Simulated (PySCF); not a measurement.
From computed data to an observable: dipole moment from atomic charges

In(H)(F)2(OH2) (F2H3InO), SMILES O.[F][InH][F] (of its parts, which are bonded in the computed structure), neutral, multiplicity 1. Atoms are numbered in the order given.

```xyz
7

In     0.4295     0.1786     0.0000
H      1.6389     1.3586     0.0000
F     -0.2279    -0.8485     1.5646
F     -0.2279    -0.8485    -1.5646
O     -1.8316     0.6331     0.0000
H     -1.9637     0.0480     0.7701
H     -1.9637     0.0480    -0.7701
```

Geometry: PBE0-D3(BJ)/def2-SVP. The def2 effective core potentials stand for the cores of In; spin–orbit coupling is left out.

Charges (e) from ωB97X/def2-TZVP (PySCF):

```
atom  Mulliken  ESP fit
----  --------  -------
In1      0.929    1.065
H2      -0.031   -0.176
F3      -0.534   -0.520
F4      -0.534   -0.520
O5      -0.575   -0.682
H6       0.373    0.416
H7       0.373    0.416
```

The dipole moment of the full density is 2.02 D.

**Question.** What dipole moment does each set of point charges give, and which comes closer to that of the density?

**Answer.** 
μ = Σ q r, and 1 e Å = 4.8032 D.
Mulliken: Σ q r = (0.180, 0.702, 0.000) e Å, |μ| = 3.48 D.
ESP fit: Σ q r = (0.021, 0.442, 0.000) e Å, |μ| = 2.12 D.
ESP fit comes closer in size. Point charges leave out the atoms' own dipoles (lone pairs, polarised bonds); fits to the potential absorb them, partitions of the density don't.
